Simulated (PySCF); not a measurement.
H₃Si₂ (SMILES [SiH]=[SiH2]), doublet, geometry from GFN2-xTB.

PySCF was given this input:
```python
from pyscf import gto, scf, mp

mol = gto.Mole()
mol.atom = '''
    Si    1.022850   -0.597156    0.021604
    Si   -0.902579    0.471147   -0.016983
    H     2.027771    0.528571   -0.021045
    H    -1.688478    1.728556   -0.063371
    H    -2.023091   -0.492998    0.019715
'''
mol.basis = 'def2-svpd'
mol.charge = 0
mol.spin = 1
mol.verbose = 4
mol.build()

mf = scf.UHF(mol)
mf.kernel()

pt = mp.MP2(mf, frozen=10)
pt.kernel()
print('E(MP2) = %.10f' % pt.e_tot)
```

Task: Predict the SCF-reference HOMO energy from MP2/def2-SVPD in PySCF.

Result: -8.67 eV

Task: Estimate the SCF-reference <S^2> that MP2/def2-SVPD returns for this input.

Result: 0.770

Task: What nuclear repulsion energy does MP2/def2-SVPD give?

Result: 69.5371 Eh

Task: Give the total energy at the level MP2/def2-SVPD.

Result: -579.5046 Eh

Task: Estimate the MP2 correlation energy that MP2/def2-SVPD returns for this input.

Result: -0.1788 Eh

These values belong to the state on which the SCF converged, which isn't shown to be the lowest.
